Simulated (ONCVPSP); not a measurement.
## hafnium: ONCV pseudisation with PBEsol, scalar-relativistic reference atom.

ONCVPSP 4.0.1 input, shortened (lines: element, Z, core and valence counts, functional; n l f; lmax; l rc ep ncon nbas qcut; lloc lpopt rc5 dvloc0; l nproj debl; icmod fcfact rcfact), PBEsol, scalar-relativistic:

```
  Hf 72.00   10    4  -116133      upf
    1    0    2.00
    2    0    2.00
    2    1    6.00
    3    0    2.00
    3    1    6.00
    3    2   10.00
    4    0    2.00
    4    1    6.00
    4    2   10.00
    4    3   14.00
    5    0    2.00
    5    1    6.00
    5    2    2.00
    6    0    2.00
    2
    0    1.65    0.00    4    8    8.30
    1    2.15    0.00    5    9    5.30
    2    2.50    0.00    4    9    5.20
    4    5    1.20    4.00
    0    2    3.40
    1    2    1.30
    2    2    0.80
    0    0.00    0.00
```

In the p channel the program set the typed energies aside and used -1.308, 0.250 Ha.

All-electron outer shells of the reference configuration (PBEsol, scalar-relativistic, ld1.x):

| shell | level (eV) | outermost node (bohr) | outermost maximum (bohr) |
| --- | --- | --- | --- |
| 5s | -67.04 | 0.55 | 1.01 |
| 5p | -35.59 | 0.60 | 1.16 |
| 4f | -16.86 | – | 0.45 |
| 6s | -5.13 | 1.37 | 2.89 |
| 5d | -2.71 | 0.67 | 1.69 |

(1) Estimate the cutoffs (Ha) at which the residual kinetic energy of the hardest occupied pseudo-wave falls to 1 and 0.1 mHa per electron.

(2) Does the potential have ghost states?

Answers

(1) 23 Ha and 27 Ha.

(2) No bound ghost flagged; GHOST(+) flagged for s at 243.5 eV.

Its largest configuration-test error is +7.6 meV (5s2 5p6 5d2 6s0). 1 of 4 tests not solved or not reliable.

The ONCVPSP run behind this took 3.8 s (wall time) on one thread (processor not recorded).
